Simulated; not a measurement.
Question: Method: non-relativistic Kohn-Sham, LB94 model potential, spin-unpolarised, spherical densities, point nucleus; computed with a radial shooting solver on a logarithmic mesh with Libxc functionals. Response by self-consistent Sternheimer equations with the Hartree and adiabatic LDA kernel. For heavy and open-shell atoms this level of theory can miss by tens of per cent. Estimate the static dipole polarisabilities of Cd2+ ([Kr] 4d10) and Md ([Rn] 5f13 7s2) and the C6 coefficients of the three pairs.

Answer: alpha = 5.097 and 166.1 bohr^3; C6 = 25.75 (Cd2+-Cd2+), 163.5 (Cd2+-Md), 2556 (Md-Md) hartree bohr^6.

Timing: of two timed runs behind this, the shorter needed 0.45 s of wall time and the longer 1.2 s, on one thread (processor not recorded).
